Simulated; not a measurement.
Reactions of C2H7GeNSi, SMILES `N=C=C[SiH2][GeH3]`.

Calculated with an electronic-structure code (gas phase, PBE0-D4/def2-TZVP geometries, no zero-point term in ΔE). CBS: MP2 limit from def2 TZ/QZ plus the TZ coupled-cluster correction, frozen cores. This one scheme is used for every species, atoms too. Double bonds are as drawn, so ΔE can hold a change between cis and trans. DFT in def2-TZVPP. Open shells (•) are unrestricted, without spin–orbit coupling. Spin–orbit coupling would lower the free atoms: a little for C, Si; clearly for Ge. For Ga, Ge outer-core shells are correlated without core-valence functions, so the limit isn't a true one: a few kJ/mol of doubt a bond, and 10 to 20 or more in all where bonds break to atoms. Scalar relativity is left out up to krypton. Each species was taken in one conformer, which may not be the lowest.

```csv
reaction,ωB97X-V (eV),CCSD(T)/CBS(def2) (eV)
`N=C=C[SiH2][GeH3]` + `N=CBO` → `OB/C=[N]/[GeH3]` + `N=C=C[SiH3]`,0.33,0.34
`N=C=C[SiH2][GeH3]` + H₂O → `[SiH3][GeH3]` + `N=C=CO`,1.31,1.45
`N=C=C[SiH2][GeH3]` + H₂ → `[SiH3][GeH3]` + `C=C=N`,-0.03,0.03
`N=C=C[SiH2][GeH3]` → `C[SiH]([GeH3])C#N`,-1.40,-1.51
`N=C=C[SiH2][GeH3]` + `[CH3][GaH2]` → `C[SiH2][GeH3]` + `N=C=[CH][GaH2]`,-0.27,-0.28
`N=C=C[SiH2][GeH3]` → 2 C• + Ge• + 7 H• + N• + Si•,43.28,42.97
`N=C=C[SiH2][GeH3]` → `[SiH3]/N=[C]1/[CH2][GeH2]1`,0.81,0.69
`N=C=C[SiH2][GeH3]` + `C[CH2][Zn][CH3]` → `N=C=C[SiH3]` + `[CH3][Zn][CH2][CH2][GeH3]`,0.33,0.30
`N=C=C[SiH2][GeH3]` + `CCO` → `CC[O][GeH3]` + `N=C=C[SiH3]`,-0.10,-0.06
`N=C=C[SiH2][GeH3]` + `C#CC` → `C#C[SiH2][GeH3]` + `CC=C=N`,0.11,0.07
```

Largest T1 diagnostic: 0.015, for `N=C=[CH][GaH2]`.

Wall-clock times of runs on species here (2 to 15 atoms): PBE0-D4/def2-TZVPP single point (21 runs), 0.05 to 11 s each on 2 to 4 threads, plus one NVIDIA H100 GPU for one of the runs; PBE0-D4/def2-TZVP vibrational analysis (18 runs), 0.15 s to 5.5 min each on 2 to 4 threads, plus one NVIDIA H100 GPU for 2 of the runs. They ran on various AMD EPYC, Arm Neoverse and Intel Xeon processors (where recorded). Some hosts and some GPUs were shared, and the program was a development build.
